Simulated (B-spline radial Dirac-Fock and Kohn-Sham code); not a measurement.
## Radiative decay of the K hole in No

System: the free nobelium atom, configuration [Rn] 5f14 7s2.

Input of the calculation (task.json; shells as n, l, electrons):

```json
{"items": [{
  "Z": 102,
  "q": 0,
  "cfg": [[1, 0, 2], [2, 0, 2], [2, 1, 6], [3, 0, 2], [3, 1, 6], [3, 2, 10], [4, 0, 2], [4, 1, 6], [4, 2, 10], [4, 3, 14], [5, 0, 2], [5, 1, 6], [5, 2, 10], [5, 3, 14], [6, 0, 2], [6, 1, 6], [7, 0, 2]],
  "A": 259,
  "rrms": 5.8989,
  "do": ["binding", "quiet", "decay"],
  "holes": ["K", "L1", "L2", "L3", "M1", "M2", "M3", "M4", "M5", "N1", "N2", "N3", "N4", "N5", "N6", "N7"]
}]}
```

Command: `python xray_run.py task.json out`

Level of theory: independent-particle rates on relativistic LDA orbitals of the hole state (multipoles up to L = 3, Coulomb Auger matrix elements, transition energies from Dirac-Fock); a radial B-spline solver.

```
        line  multipole  energy (eV)  width (meV)  share (%)  tabulated share (%)
        K-L1         M1     119969.1          351      0.257                    –
  Kα2 (K-L2)         E1     120943.9        41900       30.6                 30.4
  Kα1 (K-L3)         E1     127349.7        63500       46.4                 47.0
        K-M1         M1     141515.9          114     0.0831                    –
  Kβ3 (K-M2)         E1     141961.4         7340       5.37                 5.64
  Kβ1 (K-M3)         E1     143488.2        14900       10.9                 11.1
Kβ5'' (K-M4)         E2     144169.5          325      0.238                    –
 Kβ5' (K-M5)         E2     144455.2          347      0.253                    –
        K-N1         M1     147096.9         34.5     0.0252                    –
Kβ2'' (K-N2)         E1     147305.0         1880       1.38                 1.47
 Kβ2' (K-N3)         E1     147726.5         4060       2.97                 3.08
        K-N4         E2     148051.3          103     0.0754                    –
        K-N5         E2     148125.3          111     0.0810                    –
        K-O2         E1     148794.3          500      0.365                    –
        K-O3         E1     148903.0         1070      0.781                    –
        K-O4         E2     149032.9         24.5     0.0179                    –
        K-O5         E2     149049.2         26.0     0.0190                    –
        K-P2         E1     149160.2         84.1     0.0615                    –
        K-P3         E1     149177.4          151      0.111                    –
```

The listed lines hold 100.0 % of the radiative rate. The radiative width is 137 eV in the length form and 140 eV in the velocity form; the two differ because the transition energies are not eigenvalue differences of the potential that gave the orbitals. Kα2/Kα1 is 0.660 and Kβ/Kα is 0.295; a single-potential model such as this gives Kβ/Kα some per cent low, since it omits exchange and overlap corrections. Tabulated shares: Scofield radiative rates as tabulated in xraylib 4.2.
